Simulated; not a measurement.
The numbers below are computed, except where a source is named.
Question: Species: Pu29+. Configuration: [Kr] 4d10 4f14 5s2 5p3. Code: a radial shooting solver on a logarithmic mesh with Libxc functionals. Model: Dirac Kohn-Sham, PBE, spin-unpolarised, spherical densities, point nucleus; open shells are shared between the two j in proportion to 2j + 1. Some entries of the table are withheld. Estimate them.

| orbital | occ. | eigenvalue (eV) | r(max) (bohr) |
|---|---|---|---|
| 1s1/2 | 2 | -122932.2 | (1) |
| 2s1/2 | 2 | -23809.04 | 0.04692 |
| 2p1/2 | 2 | -22997.24 | 0.03330 |
| 2p3/2 | 4 | -18729.75 | 0.04250 |
| 3s1/2 | 2 | -6642.751 | 0.1325 |
| 3p1/2 | 2 | -6275.863 | 0.1225 |
| 3p3/2 | 4 | -5284.132 | 0.1407 |
| 3d3/2 | 4 | (2) | 0.1080 |
| 3d5/2 | 6 | (3) | 0.1128 |
| 4s1/2 | 2 | (4) | 0.2938 |
| 4p1/2 | 2 | -2115.626 | 0.2894 |
| 4p3/2 | 4 | -1849.674 | 0.3240 |
| 4d3/2 | 4 | -1587.125 | 0.3107 |
| 4d5/2 | 6 | -1537.894 | 0.3204 |
| 4f5/2 | 6 | (5) | 0.2694 |
| 4f7/2 | 8 | (6) | 0.2736 |
| 5s1/2 | 2 | -1048.425 | 0.5868 |
| 5p1/2 | 1 | (7) | 0.5974 |
| 5p3/2 | 2 | (8) | 0.6551 |

Answer: 
(1) 1s1/2 r(max) (bohr): 0.007793
(2) 3d3/2 eigenvalue (eV): -4712.612
(3) 3d5/2 eigenvalue (eV): -4513.594
(4) 4s1/2 eigenvalue (eV): -2282.119
(5) 4f5/2 eigenvalue (eV): -1193.100
(6) 4f7/2 eigenvalue (eV): -1179.663
(7) 5p1/2 eigenvalue (eV): -977.6988
(8) 5p3/2 eigenvalue (eV): -895.9396

Time and hardware: the run behind this took 0.19 s of wall time on one thread (processor not recorded).
